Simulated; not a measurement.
The numbers below are computed, except where a source is named.
Lr2+, 101 electrons, occupied as [Rn] 5f14 7s1.

Code: a radial shooting solver on a logarithmic mesh with Libxc functionals. Model: scalar-relativistic Kohn-Sham, PBE, spin-unpolarised, spherical densities, point nucleus.

Energy parts (eV):
part                       energy
total                 -1021747.50
kinetic                1280316.33
electron-nucleus      -2657921.96
Hartree                 371704.61
exchange-correlation    -15846.47

Orbitals (lengths in bohr, moments of r in powers of bohr; r(max) is where P^2 peaks; r(90%) holds 90 % of the orbital's charge):
orbital	occ.	eigenvalue (eV)	<r>	r(90%)	r(max)
1s	2	-154367.6	0.01138	0.0214	0.006451
2s	2	-30216.50	0.04776	0.0751	0.04001
2p	6	-23843.23	0.04634	0.0761	0.03566
3s	2	-7903.783	0.1238	0.182	0.1145
3p	6	-6181.308	0.1312	0.196	0.1206
3d	10	-4963.155	0.1202	0.186	0.09921
4s	2	-2152.459	0.2653	0.379	0.2538
4p	6	-1593.844	0.2917	0.420	0.2777
4d	10	-1129.502	0.3012	0.444	0.2801
4f	14	-669.0990	0.2897	0.443	0.2385
5s	2	-516.1895	0.5343	0.752	0.5133
5p	6	-335.7960	0.6104	0.866	0.5789
5d	10	-174.5168	0.7021	1.02	0.6430
5f	14	-28.2230	0.9862	1.56	0.7625
6s	2	-87.6121	1.169	1.66	1.069
6p	6	-46.1712	1.495	2.16	1.314
6d	0	-15.4931	2.423	3.70	1.930
7s	1	-18.2775	2.984	4.28	2.659
7p	0	-11.5744	3.992	5.70	3.592

The highest occupied level is 7s at -18.278 eV. The density falls to 0.001 e/bohr^3 at r = 4.02 bohr.

Time and hardware: the calculation behind this needed 0.21 s (wall time) on one thread (processor not recorded).
